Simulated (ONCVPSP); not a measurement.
Cutoff test, neptunium, ONCV

- Element: neptunium
- Generator: ONCVPSP 4.0.1
- Type: optimised norm-conserving Vanderbilt (ONCV)
- Functional: PBE
- Relativity: scalar-relativistic
- Frozen core: [Xe] 4f14 5d10
- Valence charge: 15
- Reference configuration: 5f4 6s2 6p6 6d1 7s2
- Partial waves: 6s+7s: rc 2.40 bohr, ncon 4, nbas 7, qcut 6.6 1/bohr, 2 projectors; 6p: rc 2.70 bohr, ncon 4, nbas 7, qcut 4.4 1/bohr, 2 projectors, debl 2.9 Ha; 6d: rc 3.85 bohr, ncon 3, nbas 7, qcut 3.3 1/bohr, 3 projectors, debl 3.1 Ha; 5f: rc 1.50 bohr, ncon 4, nbas 8, qcut 13.5 1/bohr, 3 projectors, debl 1.6 Ha
- Local potential: polynomial inside 1.05 bohr (lpopt 3, dvloc0 3 Ha)
- Core correction: Teter function, fcfact 1.75, rcfact 1.6

For each optimised wave give the share of its norm inside rc, the residual kinetic energy above qcut (Ha) and the cutoffs (Ha) for errors of 10, 1, 0.1 and 0.01 mHa per electron.

```json
{"wave": "6s", "norm inside rc": "0.968", "residual KE": "4.9e-08", "10 mHa": "9.8", "1 mHa": "12.9", "0.1 mHa": "15.4", "0.01 mHa": "17.6"}
{"wave": "7s", "norm inside rc": "0.088", "residual KE": "2.2e-08", "10 mHa": "7.9", "1 mHa": "11.7", "0.1 mHa": "14.7", "0.01 mHa": "17.1"}
{"wave": "6p", "norm inside rc": "0.926", "residual KE": "6.0e-06", "10 mHa": "3.7", "1 mHa": "4.8", "0.1 mHa": "5.8", "0.01 mHa": "9.2"}
{"wave": "p projector 2", "norm inside rc": "0.166", "residual KE": "3.3e-04", "10 mHa": "4.4", "1 mHa": "7.0", "0.1 mHa": "17.8", "0.01 mHa": "27.8"}
{"wave": "6d", "norm inside rc": "0.726", "residual KE": "7.8e-06", "10 mHa": "3.0", "1 mHa": "3.9", "0.1 mHa": "4.8", "0.01 mHa": "5.8"}
{"wave": "d projector 2", "norm inside rc": "0.236", "residual KE": "4.0e-03", "10 mHa": "5.3", "1 mHa": "6.1", "0.1 mHa": "16.9", "0.01 mHa": "33.1"}
{"wave": "d projector 3", "norm inside rc": "0.145", "residual KE": "1.9e-01", "10 mHa": "19.1", "1 mHa": "37.4", "0.1 mHa": "84.5", "0.01 mHa": "not reached"}
{"wave": "5f", "norm inside rc": "0.652", "residual KE": "3.1e-08", "10 mHa": "45.8", "1 mHa": "56.5", "0.1 mHa": "65.4", "0.01 mHa": "72.8"}
{"wave": "f projector 2", "norm inside rc": "0.155", "residual KE": "6.2e-09", "10 mHa": "44.5", "1 mHa": "56.1", "0.1 mHa": "65.8", "0.01 mHa": "73.6"}
{"wave": "f projector 3", "norm inside rc": "0.092", "residual KE": "1.7e-08", "10 mHa": "45.5", "1 mHa": "57.6", "0.1 mHa": "67.6", "0.01 mHa": "75.8"}
```

The occupied waves need 56 Ha and 65 Ha for 1 and 0.1 mHa. Note: ghosts flagged at negative energy: s at -161.9 eV, d at -220.3 eV; GHOST(+) flagged for p at 28.2 eV, d at 166.2 eV. A true bound ghost makes a file unfit for plane-wave use. 1 of 4 tests not solved or not reliable.

Time and hardware: the ONCVPSP run behind this took 12 s of wall time on one thread (processor not recorded).
